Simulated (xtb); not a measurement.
The aim was a calculation of Cl$_{6}$Ga$_{2}$, singlet, at a GFN2-xTB geometry (such geometries of metal compounds can be far from the true shape) with GFN2-xTB (xtb).

Input for xtb:
```
$ xtb mol.xyz --gfn 2 --chrg 0 --uhf 0 --json

# file mol.xyz
8

Ga    1.62364379    0.00011826    0.00217099
Ga   -1.62364379   -0.00011826   -0.00217099
Cl   -0.00012367    1.64164477    0.00306662
Cl    2.57654889   -0.00326780    1.85325519
Cl    2.58149517    0.00364351   -1.84635832
Cl    0.00012367   -1.64164477   -0.00306662
Cl   -2,58149517   -0.00364351    1.84635832
Cl   -2.57654889    0.00326780   -1.85325519
```

It wrote (shortened):

```
   ID    Z sym.   atoms
    1   31 Ga     1, 2
    2   17 Cl     3-8

           -------------------------------------------------
          |                Calculation Setup                |
           -------------------------------------------------

molecular fragmentation (1/2 indicates fragments):
11111112
# atoms in fragment 1/2:     7     1
 fragment masses (1/2) :      316.71       35.45
CMA distance (Bohr)    :   6.769
constraining FC (au)   :  0.0500

           -------------------------------------------------
          |                 G F N 2 - x T B                 |
           -------------------------------------------------

          ...................................................
          :                      SETUP                      :
          :.................................................:
          :  # basis functions                  80          :
          :  # atomic orbitals                  72          :
          :  # shells                           24          :
          :  # electrons                        48          :
          :  max. iterations                   250          :
          :  Hamiltonian                  GFN2-xTB          :
          :  restarted?                      false          :
          :  GBSA solvation                  false          :
          :  PC potential                    false          :
          :  electronic temp.          300.0000000     K    :
          :  accuracy                    1.0000000          :
          :  -> integral cutoff          0.2500000E+02      :
          :  -> integral neglect         0.1000000E-07      :
          :  -> SCF convergence          0.1000000E-05 Eh   :
          :  -> wf. convergence          0.1000000E-03 e    :
          :  Broyden damping             0.4000000          :
          :  net charge                          0          :
          :  unpaired electrons                  0          :
          ...................................................

 iter      E             dE          RMSdq      gap      omega  full diag
   1    -30.0486690 -0.300487E+02  0.213E+01    6.41       0.0  T
   2    -30.1526422 -0.103973E+00  0.158E+01    5.55       1.0  T
   3    -30.1557781 -0.313596E-02  0.173E+00    5.62       1.0  T
   4    -30.1566408 -0.862707E-03  0.771E-01    5.59       1.0  T
   5    -30.1567828 -0.141953E-03  0.520E-01    5.59       1.0  T
   6    -30.1568235 -0.407379E-04  0.382E-01    5.60       1.0  T
[...]
         :: total energy             -30.121884890810 Eh    ::
[...]
     2  31 Ga       3.307    -0.098   221.379    33.367
     3  17 Cl       1.565     0.031    98.293    15.168
     4  17 Cl       0.793     0.003    98.978    15.219
     5  17 Cl       0.793    -0.001    99.117    15.230
     6  17 Cl       1.565     0.031    98.293    15.168
     7  17 Cl       0.825     0.059    97.363    15.095
     8  17 Cl       0.793     0.031    98.152    15.155

 Mol. C6AA /au·bohr⁶  :       7778.731761
 Mol. C8AA /au·bohr⁸  :     476774.141779
 Mol. α(0) /au        :        157.685325

Wiberg/Mayer (AO) data.
largest (>0.10) Wiberg bond orders for each atom

 ---------------------------------------------------------------------------
     #   Z sym  total        # sym  WBO       # sym  WBO       # sym  WBO
 ---------------------------------------------------------------------------
     1  31 Ga   4.157 --     4 Cl   1.356     5 Cl   1.351     6 Cl   0.685
                             3 Cl   0.685
     2  31 Ga   4.245 --     7 Cl   1.458     8 Cl   1.378     3 Cl   0.663
                             6 Cl   0.663
     3  17 Cl   1.702 --     1 Ga   0.685     2 Ga   0.663
     4  17 Cl   1.638 --     1 Ga   1.356     5 Cl   0.133
     5  17 Cl   1.633 --     1 Ga   1.351     4 Cl   0.133
     6  17 Cl   1.702 --     1 Ga   0.685     2 Ga   0.663
     7  17 Cl   1.740 --     2 Ga   1.458     8 Cl   0.148
     8  17 Cl   1.673 --     2 Ga   1.378     7 Cl   0.148
 ---------------------------------------------------------------------------

Topologies differ in total number of bonds
Writing topology from bond orders to xtbtopo.mol

molecular dipole:
                 x           y           z       tot (Debye)
 q only:       -0.237      -0.000       0.114
   full:       -0.471      -0.000       0.059       1.206
molecular quadrupole (traceless):
                xx          xy          yy          xz          yz          zz
 q only:       -0.695       0.000      -0.040      -0.262      -0.001       0.736
  q+dip:       -5.901      -0.002       3.178       0.566       0.001       2.724
   full:       -0.076       0.000       4.318      -0.319       0.016      -4.243

           -------------------------------------------------
          | TOTAL ENERGY              -30.121884890810 Eh   |
          | GRADIENT NORM               0.126217056134 Eh/α |
          | HOMO-LUMO GAP               5.599809680565 eV   |
           -------------------------------------------------

normal termination of xtb
```

Why isn't this the intended calculation, and what should change?

A coordinate of atom 7 has a decimal comma. The run ends without an error, but with the wrong result: -30.12188 Eh against -30.14162 Eh for the correct input (12.38 kcal/mol). Signs: gap 5.60 eV in place of 5.56 eV; gradient norm 0.126 Eh/bohr in place of 0.000 Eh/bohr. Mend: use a decimal point.
```diff
-Cl   -2,58149517   -0.00364351    1.84635832
+Cl    -2.58149517    -0.00364351     1.84635832
```
